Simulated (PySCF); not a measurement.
## Nb(NMe)F3, CH3F3NNb: shieldings with and without spin–orbit coupling

Geometry:
| atom | x (Å) | y (Å) | z (Å) |
| --- | --- | --- | --- |
| Nb1 | 0.388 | 0.029 | -1.499 |
| N2 | -0.041 | -0.014 | 0.177 |
| C3 | -0.375 | -0.048 | 1.554 |
| H4 | -0.124 | 0.908 | 2.043 |
| H5 | -1.455 | -0.230 | 1.693 |
| H6 | 0.175 | -0.852 | 2.072 |
| F7 | 2.257 | -0.011 | -1.577 |
| F8 | -0.301 | 1.623 | -2.195 |
| F9 | -0.391 | -1.475 | -2.294 |

[PySCF integrals, density fitting: GIAO shieldings; PBE0/pcSseg-1 (x2c-TZVPall-2c with s functions decontracted on Nb), isolated molecule, finite nuclei, structure from PBE0-D3(BJ)/def2-SVP]

Equivalent atoms are averaged.

Isotropic shieldings, SFX2C-1e:
```csv
atoms,σ (ppm)
Nb1,737
F7/F8/F9,46.0
N2,-153.8
C3,129.0
H4/H5/H6,27.69
```

**Question.** Give the shieldings of the two-component calculation and the changes.

**Answer.** 
```
   atoms  place against the nearest atom past Zn  spin change  σ, full (ppm)
     Nb1                                  itself         +404           1141
F7/F8/F9                                  bonded         +1.0           46.9
      N2                                  bonded         -9.3         -163.1
      C3                            2 bonds away         +0.2          129.2
H4/H5/H6                            3 bonds away        -0.39          27.30
```

Spin change: spin–orbit X2C less spin-free X2C; at a heavy nucleus it also holds the spin-dependent field terms, which shield all compounds of the element alike (a few ppm at F already). Among H and C the largest spin change is at H4/H5/H6 (3 bonds away): deshielded by 0.39 ppm, so its chemical shift rises against a spin-free estimate.

**Question.** How much does spin–orbit coupling lower the total energy, and what happens to the HOMO–LUMO gap?

**Answer.** With screened-nuclear spin–orbit coupling the energy falls by 6.1 eV, nearly all of it in the cores of the heavy atoms; the gap goes from 6.70 to 6.66 eV.

Run times: of two timed runs behind this (inputs of 9 atoms), the shorter took 42 s of wall time and the longer 2.8 min, on one thread of Arm Neoverse V1. The hosts were shared with other jobs, which can slow a run.
